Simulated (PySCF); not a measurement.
Isomers of C4H11NSi2.

All values: PBE0/def2-SVPD (PySCF) at GFN2-xTB geometries, gas phase, one conformer each. Core orbitals are frozen in the response; Δα² is half the sum of the squared differences of the principal polarisabilities.

(1) Rank by HOMO–LUMO gap, highest first.
A. `[CH3:1][C@H:2]([C:3]#[N:4])[CH:5]([SiH3:6])[SiH3:7]` with C1–C2–C5–Si6 -174°
B. `[CH3:1][N:2]([CH3:3])[SiH2:4][C:5]#[C:6][SiH3:7]` with C1–N2–Si4–C5 165°
C. `[CH2:1]=[CH:2][N:3]1[SiH2:4][CH2:5][CH2:6][SiH2:7]1` with C1–C2–N3–Si4 176°, C2–N3–Si4–C5 -170°, N3–Si4–C5–C6 -29°, Si4–C5–C6–Si7 36°, C5–C6–Si7–N3 -27°
D. `[CH3:1]/[N:2]=[CH:3]/[SiH:4]1[CH2:5][SiH2:6][CH2:7]1` with N2–C3–Si4–C5 9°

(2) Rank by HOMO energy, highest first.
A. `[CH3:1][N:2]([CH3:3])[SiH2:4][C:5]#[C:6][SiH3:7]` with C1–N2–Si4–C5 165°
B. `[CH3:1]/[N:2]=[CH:3]/[SiH:4]1[CH2:5][SiH2:6][CH2:7]1` with N2–C3–Si4–C5 9°
C. `[CH3:1][C@H:2]([C:3]#[N:4])[CH:5]([SiH3:6])[SiH3:7]` with C1–C2–C5–Si6 -174°
D. `[CH2:1]=[CH:2][N:3]1[SiH2:4][CH2:5][CH2:6][SiH2:7]1` with C1–C2–N3–Si4 176°, C2–N3–Si4–C5 -170°, N3–Si4–C5–C6 -29°, Si4–C5–C6–Si7 36°, C5–C6–Si7–N3 -27°

Results:

(1) A (8.48 eV), C (6.40 eV), D (6.03 eV), B (5.81 eV).

(2) D (-6.15 eV), A (-6.41 eV), B (-6.93 eV), C (-8.59 eV).

All values together:

```
                    SMILES  μ (D)  HOMO (eV)  LUMO (eV)  α (Å³)  Δα (Å³)
C[C@H](C#N)C([SiH3])[SiH3]   3.94      -8.59      -0.11   15.26     1.43
      CN(C)[SiH2]C#C[SiH3]   0.80      -6.41      -0.60   16.61     8.51
      C=CN1[SiH2]CC[SiH2]1   1.64      -6.15       0.25   15.50     5.80
     C/N=C/[SiH]1C[SiH2]C1   1.37      -6.93      -0.90   16.23     5.43
```

Conformers: `[CH3:1][C@H:2]([C:3]#[N:4])[CH:5]([SiH3:6])[SiH3:7]` with C1–C2–C5–Si6 -174°; `[CH3:1][N:2]([CH3:3])[SiH2:4][C:5]#[C:6][SiH3:7]` with C1–N2–Si4–C5 165°; `[CH2:1]=[CH:2][N:3]1[SiH2:4][CH2:5][CH2:6][SiH2:7]1` with C1–C2–N3–Si4 176°, C2–N3–Si4–C5 -170°, N3–Si4–C5–C6 -29°, Si4–C5–C6–Si7 36°, C5–C6–Si7–N3 -27°; `[CH3:1]/[N:2]=[CH:3]/[SiH:4]1[CH2:5][SiH2:6][CH2:7]1` with N2–C3–Si4–C5 9°.

Cost: 4 timed runs behind this (TDDFT PBE0/def2-SVPD; inputs of 18 atoms) took 46 to 99 s of wall time each, on one thread of various AMD EPYC, Arm Neoverse and Intel Xeon processors (where recorded). Some hosts were shared with other jobs, which can slow a run.
